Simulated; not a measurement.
All-electron atom: Sg in [Rn] 5f14 6d2 7s2 7p2 (not the ground configuration). Calculated with a radial shooting solver on a logarithmic mesh with Libxc functionals: Dirac Kohn-Sham, LDA (Slater exchange, Perdew-Zunger correlation), spin-unpolarised, spherical densities, point nucleus; open shells fill j = l - 1/2 first.

Unscreened Slater integrals over Kohn-Sham orbitals (cm^-1). Large and small components are both included. Empty in this configuration: 6d5/2.

F0(7p1/2,7p1/2): 54987
F0(7p1/2,6d3/2): 65846
G1(7p1/2,6d3/2): 20238
F0(7p1/2,7s1/2): 61017
G1(7p1/2,7s1/2): 38836
F0(7p1/2,5f7/2): 71706
G4(7p1/2,5f7/2): 2277.6
F0(7p1/2,6d5/2): 64810
G3(7p1/2,6d5/2): 15987
F0(6d3/2,6d3/2): 96377
F2(6d3/2,6d3/2): 50346
F0(6d3/2,7s1/2): 78875
G2(6d3/2,7s1/2): 28148
F0(6d3/2,5f7/2): 121610
F2(6d3/2,5f7/2): 36597
G3(6d3/2,5f7/2): 13161
G5(6d3/2,5f7/2): 10195
F0(6d3/2,6d5/2): 92652
F2(6d3/2,6d5/2): 48080
G2(6d3/2,6d5/2): 47867
G4(6d3/2,6d5/2): 31592
F0(7s1/2,7s1/2): 70145
F0(7s1/2,5f7/2): 89599
G3(7s1/2,5f7/2): 4148.3
F0(7s1/2,6d5/2): 77035
G2(7s1/2,6d5/2): 30722
F0(5f7/2,5f7/2): 227100
F2(5f7/2,5f7/2): 114050
F4(5f7/2,5f7/2): 75217
F6(5f7/2,5f7/2): 55551
F0(5f7/2,6d5/2): 113960
F2(5f7/2,6d5/2): 31817
F4(5f7/2,6d5/2): 15606
G1(5f7/2,6d5/2): 12736
G3(5f7/2,6d5/2): 10553
G5(5f7/2,6d5/2): 8244.2
F0(6d5/2,6d5/2): 89351
F2(6d5/2,6d5/2): 46400
F4(6d5/2,6d5/2): 30552

Timing: the calculation behind this took 0.31 s on one thread (processor not recorded).
